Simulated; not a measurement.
Species: the zinc ion Zn+. Configuration: [Ar] 3d10 4s1 (the NIST ground configuration).

Method: non-relativistic Kohn-Sham, LB94 model potential, spin-polarised, spherical densities, point nucleus; open shells are filled with parallel spins first; computed with a radial shooting solver on a logarithmic mesh with Libxc functionals.

Energy parts (Ry):
| part | energy |
|---|---|
| kinetic | 3572.14348 |
| electron-nucleus | -8524.73357 |
| Hartree | 1536.79163 |
(The LB94 potential has no energy functional, so no total or exchange-correlation energy is given.)

Orbitals (lengths in bohr, moments of r in powers of bohr; <r^-3> diverges for s and p1/2; r(90%) holds 90 % of the orbital's charge):
orbital	occ.	eigenvalue (Ry)	<r^-3>	<r^2>	<r>	r(90%)
1s up	1	-697.9066	-	0.003483	0.05100	0.0907
1s down	1	-697.9006	-	0.003483	0.05100	0.0907
2s up	1	-85.65737	-	0.06176	0.2291	0.353
2s down	1	-85.65481	-	0.06176	0.2291	0.353
2p up	3	-75.86000	766.1	0.04836	0.1988	0.324
2p down	3	-75.85794	766.1	0.04836	0.1988	0.324
3s up	1	-10.44870	-	0.5574	0.6945	1.04
3s down	1	-10.44189	-	0.5589	0.6953	1.04
3p up	3	-7.34402	97.21	0.6126	0.7200	1.11
3p down	3	-7.34063	96.95	0.6154	0.7214	1.12
3d down	5	-2.10262	9.896	1.019	0.8789	1.53
3d up	5	-2.09214	10.02	0.9962	0.8699	1.51
4s down	0	-1.49456	-	5.934	2.277	3.40
4s up	1	-1.44234	-	6.117	2.310	3.46
4p down	0	-0.99010	5.764	9.154	2.818	4.26
4p up	0	-0.95267	5.334	9.632	2.889	4.38
5s down	0	-0.52839	-	34.42	5.529	7.94
5s up	0	-0.52255	-	35.52	5.614	8.07
4d down	0	-0.45070	0.3255	27.42	4.886	7.36
4d up	0	-0.44413	0.2807	28.87	5.018	7.55
4f up	0	-0.23524	0.003427	89.31	8.914	13.1
4f down	0	-0.23186	0.003666	86.79	8.776	13.0

The highest occupied level is 4s up at -19.624 eV. The configuration is held as typed, so some empty levels lie below it. The spin density at the nucleus is 9.858 e/bohr^3 (1s 0.096, 2s 0.024, 3s 0.192, 4s 9.546), a Fermi contact field of 517 T. The electron density at the nucleus is 1.847e+04 e/bohr^3. The density falls to 0.001 e/bohr^3 at r = 3.54 bohr.

Time and hardware: the run behind this took 5.1 s (wall time) on one thread (processor not recorded).
